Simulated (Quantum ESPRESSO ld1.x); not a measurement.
The numbers below are computed, except where a source is named.
Species: Fr IV. Configuration: [Hg] 6p4.

Level of theory: non-relativistic Kohn-Sham, exchange-only LDA, spin-unpolarised, spherical densities, point nucleus; relativity is left out, which matters for an element this heavy (ld1.x of Quantum ESPRESSO 7.5).

Energy parts (eV):
total: -611146.51
kinetic: 611146.51
electron-nucleus: -1450076.96
Hartree: 238092.45
exchange: -10308.51

Orbitals (lengths in bohr, moments of r in powers of bohr; <r^-3> diverges for s and p1/2):
orbital  occ.  eigenvalue (eV)       <r^4>  <r^-3>
1s          2         -89366.3   4.115e-07       -
2s          2         -15310.1  0.00006504       -
2p          6         -14784.4  0.00004043   23600
3s          2         -3778.96    0.002136       -
3p          6         -3524.45    0.001864    5268
3d         10         -3047.62    0.001207   951.8
4s          2         -919.213     0.04365       -
4p          6         -804.576     0.04562    1314
4d         10         -591.359     0.04956   215.3
4f         14         -298.526     0.05835   52.63
5s          2         -202.198      0.8750       -
5p          6         -160.378       1.113   285.1
5d         10         -89.2116       2.156   36.37
6s          2         -46.1712       23.18       -
6p          4         -35.0635       37.83   44.93

The highest occupied level is 6p at -35.063 eV. For comparison, the ionisation energy in NIST's Atomic Spectra Database is 39 eV (theoretical). In exact Kohn-Sham theory the highest level is minus the ionisation energy, but local and semilocal functionals leave it too shallow, through self-interaction and a potential that decays too fast; potentials with the right tail come closer. The density falls to 0.001 e/bohr^3 at r = 3.87 bohr. Summed over all electrons, <r^2> = 53.51 bohr^2, which gives a Langevin (diamagnetic) susceptibility term of -42.4 x 10^-6 cm^3/mol.

Beside tabulated values, note that spin-unpolarised runs miss the spin-polarisation part of the exchange energy of open shells.

Timing: the run behind this took 1.3 s of wall time on one thread (processor not recorded).
